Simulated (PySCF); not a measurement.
## Computed structure and properties of Lu(CH3)3

System: Lu(CH3)3 (singlet in the valence; each metal's 4f electrons, 14 of them, lie in its core potential, out of spins and levels); start: displaced along the imaginary mode (C3). Method: PySCF 2.14.0, RKS PBE, Lu lcecp-1-SVP with ECP60, C def2-SVP, H def2-SVP; non-relativistic Hamiltonian with scalar-relativistic core potentials where named; density fitting; no spin-orbit coupling.

Input of the relaxation:

```python
mol = gto.M(atom='''
Lu    -0.00000     0.00000    -0.02255
C      2.34325    -0.00987     0.08585
H      2.80480     0.38031    -0.86716
H      2.75418     0.65259     0.89961
H      2.79437    -1.02997     0.25000
C     -1.16308     2.03425     0.08585
H     -1.73175     2.23887    -0.86716
H     -1.94225     2.05889     0.89961
H     -0.50520     2.93498     0.25000
C     -1.18017    -2.02438     0.08585
H     -1.07304    -2.61918    -0.86716
H     -0.81193    -2.71149     0.89961
H     -2.28917    -1.90501     0.25000''',
    basis={'Lu': 'lcecp-1-SVP', 'C': 'def2-SVP', 'H': 'def2-SVP'},
    ecp={'Lu': 'lcecp-1-SVP'},
    charge=0, spin=0)
mf = dft.RKS(mol, xc='PBE')
mf.grids.atom_grid = (50, 194)  # f atoms: unpruned, at least (60, 302)
mf = mf.density_fit()  # fitting sets: Lu AutoAux, C def2-universal-JKFIT, H def2-universal-JKFIT
mf.conv_tol = 1e-08; mf.max_cycle = 55
mf.kernel(dm0)  # dm0: converged density of the start geometry
# quasi-Newton relaxation in Cartesian coordinates to a largest gradient under 0.00045 Eh/bohr, steps kept in the point group
```

Run from Python with OMP_NUM_THREADS=2; the lines above give its settings. Where DIIS fails, smearing, a level shift and second-order steps follow.
It took 2 min on 2 threads of Arm Neoverse V1 (shared host), from the converged density of the start.

Course of the relaxation:

| step | energy above end (eV) | largest force component within the symmetry (eV/Å) |
| --- | --- | --- |
| 0 | 0.1190 | 0.356 |
| 1 | 0.0997 | 0.068 |
| 2 | 0.0968 | 0.082 |
| 3 | 0.0932 | 0.092 |
| 4 | 0.0886 | 0.099 |
| 5 | 0.0831 | 0.099 |
| 6 | 0.0770 | 0.091 |
| 7 | 0.0709 | 0.075 |
| 13 | 0.0080 | 0.082 |
| 14 | 0.0051 | 0.053 |
| 15 | 0.0012 | 0.038 |
| 16 | 0.0001 | 0.019 |
| 17 | 0.0000 | 0.016 |
| 18 | 0.0000 | 0.007 |
(The steps between are left out.)

Relaxed geometry (C3):

```xyz
13

Lu    0.0000    0.0000   -0.7922
C     2.1700   -0.0025    0.0266
H     2.9535    0.3486   -0.6860
H     2.2404    0.6706    0.9130
H     2.4839   -1.0150    0.3713
C    -1.0828    1.8805    0.0266
H    -1.7786    2.3835   -0.6860
H    -1.7010    1.6050    0.9130
H    -0.3630    2.6586    0.3713
C    -1.0872   -1.8780    0.0266
H    -1.1748   -2.7321   -0.6860
H    -0.5395   -2.2756    0.9130
H    -2.1210   -1.6437    0.3713
```

```csv
contact,Å
Lu1–C2 (CH3),2.319
Lu1–C6 (CH3),2.319
Lu1–C10 (CH3),2.319
```

On the finer grid (75, 302):

- HOMO: -5.02 eV
- LUMO: -2.33 eV
- Dipole about the centre of mass: 3.66 D
- Set of Mulliken populations of Lu1 outside the core potential: s 2.64, p 6.29, d 1.22, f 0.02
- D3(BJ) dispersion energy (not in the energies): -0.217 eV

```tsv
atom	Mulliken (e)	Löwdin (e)	spin (e)
Lu1	0.83	0.58	0.00
C2	-0.45	-0.35	0.00
H3	0.05	0.05	0.00
H4	0.07	0.06	0.00
H5	0.06	0.05	0.00
C6	-0.45	-0.35	0.00
H7	0.05	0.05	0.00
H8	0.07	0.06	0.00
H9	0.06	0.05	0.00
C10	-0.45	-0.35	0.00
H11	0.05	0.05	0.00
H12	0.07	0.06	0.00
H13	0.06	0.05	0.00
```

The 4f levels lie in the core potential and are missing.

On the grid (50, 194), as all that follows. Harmonic modes: 3 unstable but soft, so probably a saddle point, though modes this soft are near the noise (counted below −25 cm⁻¹); lowest -44 cm⁻¹ (negative: unstable), highest 3019 cm⁻¹, zero-point energy 2.618 eV.

Taking off one CH3 (charge -1, singlet; the rest: singlet) in vacuum, both parts rigid, costs 9.67 eV; the small basis without counterpoise inflates it. Most of it is the attraction of opposite charges; other ways to part are cheaper, and one spin state was tried for the rest.

Rigid scan of CH3 along the line from its metal:

(distance to C2 (Å), energy (eV)): (2.02, 0.602), (2.12, 0.232), (2.22, 0.051), (2.32, 0.000), (2.42, 0.040), (2.52, 0.142), (2.72, 0.452), (3.02, 1.012), (3.42, 1.725), (3.92, 2.437)

One start shape was tried, so this needn't be the lowest isomer.

An lcecp potential fixes the number of 4f electrons, so in runs with it no electron can move into or out of that shell.
